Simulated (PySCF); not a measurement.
Compound: Cu(THT)Br, C4H8BrCuS (singlet state).
Z-matrix (Å and degrees, PBE0-D3(BJ)/def2-SVP geometry), rows numbered from 1:
```
Cu
S   1  2.2118
C   2  1.8531  1   98.66
C   3  1.5252  2  106.30  1  -102.98
C   4  1.5237  3  107.64  2    31.39
C   5  1.5184  4  105.84  3   -49.28
H   3  1.0984  2  108.21  1   135.02
H   3  1.0980  2  107.82  1    17.67
H   4  1.1004  3  110.50  2   154.39
H   4  1.1023  3  109.68  2   -87.55
H   5  1.1036  4  110.44  3    69.05
H   5  1.1010  4  112.21  3  -170.59
H   6  1.0980  2  108.32  1   -45.13
H   6  1.1006  2  107.86  1  -162.94
Br  1  2.2214  2  169.96  3    51.99
```

The closed-shell ground state was solved at several levels (PySCF, density fitting, gas phase). The calculation is non-relativistic and has no spin–orbit coupling, an omission that weighs most on bromine.

| level | basis functions | total energy (Eh) | HOMO (eV) | LUMO (eV) | gap (eV) | dipole (D) |
| --- | --- | --- | --- | --- | --- | --- |
| B3LYP/pcSseg-1 (pcSseg-2 on Cu) | 246 | -4770.0426 | -6.04 | -0.67 | 5.37 | 8.05 |
| PBE0/pcSseg-1 (pcSseg-2 on Cu) | 246 | -4769.0636 | -6.34 | -0.48 | 5.86 | 8.23 |
| CAM-B3LYP/def2-SVPD | 246 | -4769.5859 | -7.83 | 0.16 | 7.99 | 8.52 |

Problem. What might PBE/pcSseg-1 (pcSseg-2 on Cu) (246 basis functions) give for the same quantities?

Solution. Total energy -4768.9377 Eh, HOMO -5.02 eV, LUMO -1.42 eV, gap 3.60 eV, dipole 7.68 D.

Problem. Over all these levels, which gives the widest orbital gap and which the narrowest?

Solution. CAM-B3LYP/def2-SVPD (range-separated hybrid) has the widest, 7.99 eV, and PBE/pcSseg-1 (pcSseg-2 on Cu) (GGA) the narrowest, 3.60 eV. Functional and basis both differ between the two, so the spread mixes both effects.

Problem. In the pcSseg-1 (pcSseg-2 on Cu) basis, how does the gap go with the fixed share of exact exchange?

Solution. PBE (0 %) 3.60 eV; B3LYP (20 %) 5.37 eV; PBE0 (25 %) 5.86 eV. Each rise in the share widens the gap here.

Problem. How far do the dipole and the HOMO energy spread over the levels?

Solution. The dipole runs from 7.68 to 8.52 D (mean 8.12 D) and the HOMO from -7.83 to -5.02 eV.

Wall time of the runs with 15 atoms in the input: B3LYP/pcSseg-1 Cu:pcSseg-2 NMR shielding, 49 s; PBE0/pcSseg-1 Cu:pcSseg-2 NMR shielding, 69 s; PBE/pcSseg-1 Cu:pcSseg-2 NMR shielding, 70 s; TDDFT CAM-B3LYP/def2-SVPD, 7.7 min. They ran on one thread of Arm Neoverse V2. This isn't a like-for-like benchmark. The hosts were shared with other jobs, which can slow a run.
